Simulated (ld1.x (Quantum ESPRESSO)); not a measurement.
**Logarithmic derivatives: Cm (Z = 96), TM**

ld1.x (Quantum ESPRESSO) 7.5 input, shortened:

```
&input
   title='Cm', zed=96., rel=1, dft='PBESOL', iswitch=3,
   config='[Rn] 5f7 6d1 7s0 7p0'
 /
 &inputp
   pseudotype=2, tm=.true., lloc=0,
   nlcc=.false.
 /
4
6P  2  1   6.00   0.00  1.80  1.80  0.0
6D  3  2   1.00   0.00  2.45  2.45  0.0
5F  4  3   7.00   0.00  1.15  1.15  0.0
7S  1  0   0.00   0.00  2.60  2.60  0.0
 &test
   configts(1)='5f7 6p6 6d1 7s0 7p0'
 /
```

The phase is arctan(r·u′/u) with u = r·R(r), unwrapped; energies in Ry, scanned from -5 to 5 Ry. A pole is an energy at which the radial function vanishes at the test radius. The pseudo phase is shifted by a multiple of π to meet the all-electron one at the reference energy, and phase errors are pseudo minus all-electron; the curves can meet again beyond the range given. Levels narrower than the energy grid can be missing from the lists of poles.

```tsv
channel	radius (bohr)	reference energy (Ry)	poles, all-electron	poles, pseudo	unbroken range about the reference energy with phases within 0.05 rad	phase error 1 Ry above the reference energy (rad)
s	2.83	-1.16	1.76	0.58, 3.68	-4.7 to -0.5	-0.069
p	2.83	-2.93	-2.67, 3.87	-2.66	-3.1 to -1.3	+0.022
d	2.83	-1.07	0.00	0.07	below 1.3	+0.011
f	2.83	-1.52	-1.44, 3.33	-1.43	-1.6 to -0.9	+0.082
```

Phases in the d channel:

```json
{"E (Ry)": "-5.00", "all-electron": "1.386", "pseudo": "1.387"}
{"E (Ry)": "-4.48", "all-electron": "1.370", "pseudo": "1.372"}
{"E (Ry)": "-3.96", "all-electron": "1.350", "pseudo": "1.352"}
{"E (Ry)": "-3.44", "all-electron": "1.321", "pseudo": "1.325"}
{"E (Ry)": "-2.92", "all-electron": "1.278", "pseudo": "1.282"}
{"E (Ry)": "-2.40", "all-electron": "1.202", "pseudo": "1.208"}
{"E (Ry)": "-1.88", "all-electron": "1.022", "pseudo": "1.030"}
{"E (Ry)": "-1.36", "all-electron": "0.222", "pseudo": "0.230"}
{"E (Ry)": "-0.84", "all-electron": "-1.182", "pseudo": "-1.180"}
{"E (Ry)": "-0.32", "all-electron": "-1.490", "pseudo": "-1.482"}
{"E (Ry)": "0.20", "all-electron": "-1.608", "pseudo": "-1.593"}
{"E (Ry)": "0.72", "all-electron": "-1.686", "pseudo": "-1.660"}
{"E (Ry)": "1.24", "all-electron": "-1.763", "pseudo": "-1.717"}
{"E (Ry)": "1.76", "all-electron": "-1.867", "pseudo": "-1.778"}
{"E (Ry)": "2.28", "all-electron": "-2.071", "pseudo": "-1.859"}
{"E (Ry)": "2.80", "all-electron": "-2.692", "pseudo": "-1.994"}
{"E (Ry)": "3.32", "all-electron": "-3.893", "pseudo": "-2.285"}
{"E (Ry)": "3.84", "all-electron": "-4.341", "pseudo": "-3.064"}
{"E (Ry)": "4.36", "all-electron": "-4.499", "pseudo": "-3.960"}
{"E (Ry)": "4.88", "all-electron": "-4.579", "pseudo": "-4.310"}
```

Timing: the run behind this needed 5.8 s on one thread (processor not recorded).
